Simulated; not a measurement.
Computed with an electronic-structure code on PBE0-D4/def2-TZVP structures; ΔE is electronic, products minus reactants. CCSD(T)/CBS is the MP2 limit (def2-TZVPP, def2-QZVPP) plus CCSD(T) − MP2 in def2-TZVPP, frozen cores. Functionals use def2-TZVPP. Each species was taken in one conformer, which may not be the lowest. Close contacts that the SMILES don't draw, and that count in the energies: S···Si 2.66 Å in `[SiH3][SiH]1CSS1`; S···Si 2.66 Å in `C1[SiH2]SS1`.

Reaction (cleavage of the Si–Si bond): `[SiH3][SiH]1CSS1` + `C[O][Al]([OH])[OH]` → `C[O][Al]([OH])[O][SiH3]` + `C1[SiH2]SS1`

```tsv
species	ωB97M-V energy (Eh)
`[SiH3][SiH]1CSS1`	-1417.04493
`C[O][Al]([OH])[OH]`	-509.40586
`C[O][Al]([OH])[O][SiH3]`	-800.12329
`C1[SiH2]SS1`	-1126.36810
```

Task: Work out ΔE.

Result: ΔE = (-800.12329) + (-1126.36810) − (-1417.04493) − (-509.40586) = -0.04060 Eh = -1.10 eV. CCSD(T)/CBS gives -1.07 eV.

Largest T1 diagnostic among the species: 0.013.

In def2-TZVPP, CCSD(T) changes the Hartree–Fock value by +0.36 eV (the triples alone add +0.06 eV) and MP2 changes it by +0.32 eV. The D4 term adds +0.07 eV with B3LYP and +0.04 eV with PBE0; it sums over pairs of atoms, weighted by their polarisabilities, and B3LYP, whose exchange is more repulsive, gets the larger term. From PBE to PBE0 (25 % exact exchange), in def2-TZVPP and without D4, ΔE moves by −0.10 eV.

B3LYP here is the variant with VWN-RPA as its local correlation; programs differ in this.

Wall-clock times of runs on species here (8 to 13 atoms): PBE0-D4/def2-TZVPP single point (4 runs), 2.6 to 5 s each on 2 to 4 threads, plus one NVIDIA H100 GPU for one of the runs; PBE0-D4/def2-TZVP vibrational analysis (3 runs), 93 s to 2.4 min each on 2 to 4 threads, plus one NVIDIA H100 GPU for one of the runs. They ran on AMD EPYC 7R13 or Arm Neoverse V1. The hosts and some GPUs were shared, so the times are rough. The program was a development build.
